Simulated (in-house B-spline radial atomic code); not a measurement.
Sg⁶⁺. Computed with a B-spline radial atomic code. Model: all-electron spherical atom, spin shells full or empty, radial basis limit, no spin-orbit coupling, Breit or QED, empty-state partial waves extrapolated as (l+1/2)^-4, RPA, G0W0 and static COHSEX of the highest shell as one setting changes (uncorrelated shells keep exact exchange).

Without the two-electron picture change, core correlation of heavy ions comes too large.

Given: element Sg; charge 6; filled core Rn; hamiltonian one-electron scalar X2C; mean-field start r2SCAN; highest l of empty states 9; nuclear rms radius 5.9666 fm; highest mean-field shell 5f.

Shell: 5f 7 7 (electrons up and down).

```tsv
lowest nl shells left uncorrelated	RPA correlation energy (hartree)	G0W0 level (eV)	G0W0 minus most complete (meV)	COHSEX level (eV)	linearised minus solved G0W0 (meV)
0	-9.8055	-109.58	0	-114.8	-31.4
1	-9.421	-109.58	0	-114.8	-31.4
2	-9.1752	-109.58	0.2	-114.8	-31.4
3	-8.4857	-109.58	0.7	-114.8	-31.4
4	-8.2759	-109.58	2.2	-114.8	-31.4
5	?	?	?	?	?
6	-6.4983	-109.57	7.5	-114.85	-31.4
7	-6.3072	-109.57	12.3	-114.84	-31.4
8	-5.7236	-109.55	29.2	-114.8	-31.3
9	-4.6884	-109.52	60.8	-114.73	-31.1
10	?	?	?	?	?
11	-3.0414	-109.47	110.3	-114.54	-30.8
12	-2.5506	-109.47	107.9	-114.49	-30.9
13	-1.6604	-110.11	-529.2	-115.33	-36
14	-1.4834	-110.19	-614.2	-115.25	-37
15	-0.86331	-110.67	-1089.4	-114.8	-30.5
```

Task: What follows for lowest nl shells left uncorrelated = 10?

Result: RPA correlation energy -3.1929 hartree; G0W0 level -109.48 eV; G0W0 minus most complete 98.2 meV; COHSEX level -114.56 eV; linearised minus solved G0W0 -30.9 meV.

Task: What follows for lowest nl shells left uncorrelated = 5?

Result: RPA correlation energy -7.6172 hartree; G0W0 level -109.57 eV; G0W0 minus most complete 8.3 meV; COHSEX level -114.79 eV; linearised minus solved G0W0 -31.4 meV.

Cost: 16 timed runs behind this needed 1.3 to 6 s of wall time each (median 3.2 s), on one thread of Arm Neoverse V1. The hosts were shared, so the times are rough.
